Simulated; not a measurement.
Two members of one family (XC4), computed with an electronic-structure code in the gas phase; def2 core potentials for Y, no spin–orbit coupling. The two geometries come from different levels. HOMO and LUMO are taken over both spins. The structures are stationary points that may keep the symmetry of their start. Remarks come from the PBE and PBE0 runs and from stability tests at other levels; not every state was tested.

First: YC4⁺ (singlet, charge 1, B3LYP-D4/def2-SVP geometry).

```xyz
5

Y    -1.351   -0.385    0.499
C     0.403    0.616   -0.721
C     0.695   -1.029    1.145
C     0.985   -0.219    0.208
C    -0.731    1.018   -1.131
```

| level | HOMO (eV) | LUMO (eV) | gap (eV) |
| --- | --- | --- | --- |
| PBE-D4/def2-SVP | -11.65 | -8.63 | 3.02 |
| PBE-D4/def2-TZVP | -11.63 | -8.57 | 3.06 |

Metal–donor distances: 4 × C 2.24 to 2.36 Å. Remarks: restricted SCF unstable in HF.

Second: FeC4⁺ (doublet, charge 1, PBE-D4/def2-SVP geometry).

```xyz
5

Fe   -0.638    0.056   -0.851
C     0.082   -0.565    0.808
C     0.766    1.309   -0.728
C    -0.997   -1.288    0.421
C     0.786    0.488    0.350
```

Estimate the same table for the second.


```json
{"level": "PBE-D4/def2-SVP", "HOMO (eV)": "-12.49", "LUMO (eV)": "-12.10", "gap (eV)": "0.38"}
{"level": "PBE-D4/def2-TZVP", "HOMO (eV)": "-12.38", "LUMO (eV)": "-12.01", "gap (eV)": "0.37"}
```

Metal–donor distances: 4 × C 1.89 to 1.91 Å. Remarks: spin-contaminated (⟨S²⟩ up to 1.73).

Run times: 8 timed runs behind this (inputs of 5 atoms) needed 1.1 to 25 s of wall time each (median 8.8 s), on 4 threads of Intel Xeon Platinum 8259CL or Intel Xeon at 2.5 GHz. For example: PBE-D4/def2-SVP single point (2 runs), 1.1 to 6.5 s each; PBE-D4/def2-SVP relaxation, 19 s. Each time covers all that its run computed. The hosts were shared with other jobs. The program was a development build.
